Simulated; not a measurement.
Correlation energies from several functionals, in hartree. Species: S4+ [Ne] 3s2; W46+ [Ar] 3d10; Au [Xe] 4f14 5d10 6s1. All-electron calculation, non-relativistic Kohn-Sham, exchange-only PBE, spin-polarised, spherical densities, point nucleus. Program: a radial shooting solver on a logarithmic mesh with Libxc functionals. Every spin shell is full or empty, so the densities are truly spherical. Functionals are evaluated on that one density, not self-consistently.

functional,S4+,W46+,Au
PW92,-1.0297,-3.6071,-8.2013
VWN5,-1.0346,-3.6188,-8.2349
PZ,-1.0278,-3.6202,-8.2074
Chachiyo,-1.0127,-3.5860,-8.1104
PBEsol,-0.53246,-1.9075,-5.4060
PW91,-0.50078,-1.8878,-5.1793
OP (B88),-0.50210,-1.5793,-4.1957
r2SCAN,-0.45918,-1.6495,-4.8858
B95,-0.55399,-2.3802,-5.9779
Tao-Mo,-0.40833,-1.5996,-4.7206

Time and hardware: 3 timed runs behind this took 0.16 to 0.41 s of wall time each, on one thread (processor not recorded).
